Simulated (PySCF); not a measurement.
**Simulated absorption spectrum**

Compound: C5H7N3.
Z-matrix (Å and degrees, PBE0-D3(BJ)/def2-SVP geometry), rows numbered from 1:
```
C 
N   1  1.3290
N   2  1.3095  1  103.32
N   3  1.3151  2  116.83  1    -0.13
C   4  1.3328  3  103.78  2     0.20
C   5  1.4731  1  129.65  2  -179.45
C   6  1.5087  5  119.74  1   138.96
C   7  1.4920  6   60.24  5   109.03
H   1  1.0877  2  121.48  3  -179.97
H   3  1.0128  2  121.66  1  -179.84
H   6  1.0930  5  113.76  1    -5.92
H   7  1.0932  6  117.70  8   109.08
H   7  1.0931  6  116.37  8  -108.34
H   8  1.0930  6  117.93  7  -109.15
H   8  1.0930  6  115.98  7   108.31
```

Theory: TDDFT wB97X-D/def2-SVPD, vertical, gas phase, core orbitals frozen in the response (PySCF).

Broadening: Gaussians 0.5 eV wide at half height, area fixed by f = 4.319×10⁻⁹ ∫ε dν̃. The width is an assumption, not a result. The curve ends short of the highest state used, and states not computed would add to its high-energy end.

```json
{"λ (nm)": "158.7", "ε (L mol⁻¹ cm⁻¹)": "17793"}
{"λ (nm)": "160.5", "ε (L mol⁻¹ cm⁻¹)": "10826"}
{"λ (nm)": "162.4", "ε (L mol⁻¹ cm⁻¹)": "5900"}
{"λ (nm)": "164.3", "ε (L mol⁻¹ cm⁻¹)": "3372"}
{"λ (nm)": "166.1", "ε (L mol⁻¹ cm⁻¹)": "2383"}
{"λ (nm)": "168.0", "ε (L mol⁻¹ cm⁻¹)": "1985"}
{"λ (nm)": "169.8", "ε (L mol⁻¹ cm⁻¹)": "1745"}
{"λ (nm)": "171.7", "ε (L mol⁻¹ cm⁻¹)": "1438"}
{"λ (nm)": "173.5", "ε (L mol⁻¹ cm⁻¹)": "1092"}
{"λ (nm)": "175.4", "ε (L mol⁻¹ cm⁻¹)": "739"}
{"λ (nm)": "177.2", "ε (L mol⁻¹ cm⁻¹)": "481"}
{"λ (nm)": "179.1", "ε (L mol⁻¹ cm⁻¹)": "334"}
{"λ (nm)": "180.9", "ε (L mol⁻¹ cm⁻¹)": "346"}
{"λ (nm)": "182.8", "ε (L mol⁻¹ cm⁻¹)": "559"}
{"λ (nm)": "184.6", "ε (L mol⁻¹ cm⁻¹)": "999"}
{"λ (nm)": "186.5", "ε (L mol⁻¹ cm⁻¹)": "1758"}
{"λ (nm)": "188.4", "ε (L mol⁻¹ cm⁻¹)": "2810"}
{"λ (nm)": "190.2", "ε (L mol⁻¹ cm⁻¹)": "3986"}
{"λ (nm)": "192.1", "ε (L mol⁻¹ cm⁻¹)": "5234"}
{"λ (nm)": "193.9", "ε (L mol⁻¹ cm⁻¹)": "6209"}
{"λ (nm)": "195.8", "ε (L mol⁻¹ cm⁻¹)": "6816"}
{"λ (nm)": "197.6", "ε (L mol⁻¹ cm⁻¹)": "6886"}
{"λ (nm)": "199.5", "ε (L mol⁻¹ cm⁻¹)": "6439"}
{"λ (nm)": "201.3", "ε (L mol⁻¹ cm⁻¹)": "5635"}
{"λ (nm)": "203.2", "ε (L mol⁻¹ cm⁻¹)": "4565"}
{"λ (nm)": "205.0", "ε (L mol⁻¹ cm⁻¹)": "3513"}
{"λ (nm)": "206.9", "ε (L mol⁻¹ cm⁻¹)": "2504"}
{"λ (nm)": "208.8", "ε (L mol⁻¹ cm⁻¹)": "1680"}
{"λ (nm)": "210.6", "ε (L mol⁻¹ cm⁻¹)": "1092"}
{"λ (nm)": "212.5", "ε (L mol⁻¹ cm⁻¹)": "658"}
{"λ (nm)": "214.3", "ε (L mol⁻¹ cm⁻¹)": "388"}
{"λ (nm)": "216.2", "ε (L mol⁻¹ cm⁻¹)": "212"}
{"λ (nm)": "218.0", "ε (L mol⁻¹ cm⁻¹)": "115"}
{"λ (nm)": "219.9", "ε (L mol⁻¹ cm⁻¹)": "58"}
{"λ (nm)": "221.7", "ε (L mol⁻¹ cm⁻¹)": "29"}
{"λ (nm)": "223.6", "ε (L mol⁻¹ cm⁻¹)": "13"}
```

Question: Where are the band maxima, and which computed states make them?

Answer: 197 nm (6.30 eV), ε about 6900, made up of S1 (100%) (ε in L mol⁻¹ cm⁻¹; maxima over ε = 5, shares over 10%). At its high-energy end, 7.81 eV, the curve is still rising (ε about 18000, from S7). The states used: S1 6.30 eV (f 0.128); S2 6.56 eV (f 0.0002); S3 7.31 eV (f 0.012); S4 7.35 eV (f 0.016); S5 7.57 eV (f 0.0076); S6 7.95 eV (f 0.036); S7 8.05 eV (f 0.551); S8 8.28 eV (f 0.0069); S9 8.33 eV (f 0.032); S10 8.41 eV (f 0.0004).

Question: Coming from long wavelengths, where does ε first pass 100 L mol⁻¹ cm⁻¹?

Answer: At about 218 nm (5.68 eV), 0.62 eV below S1.

Question: On this curve, what absorbance would a 10⁻⁴ mol/L sample give at 222 nm over a 1 cm path?

Answer: 222 nm is 5.585 eV, where ε is about 26 L mol⁻¹ cm⁻¹, so A = ε c l ≈ 0.0026 (Beer–Lambert, with the gas-phase spectrum and the assumed width).

Question: What would ε be at 6.30 eV, the highest of these maxima, with half the width (0.25 eV)?

Answer: About 13800 L mol⁻¹ cm⁻¹ against 6920, a factor of about 2.00; a lone state at its own centre would give exactly 2.

All these states lie below the vertical ionisation energy of 9.15 eV (ΔSCF).

One conformer stands for the species.

The TDDFT wB97X-D/def2-SVPD run behind this (15 atoms in its input) took 1.9 min (wall time) on one thread of Arm Neoverse V2, with a peak memory of 0.94 GiB. The host was shared with other jobs, which can slow a run.
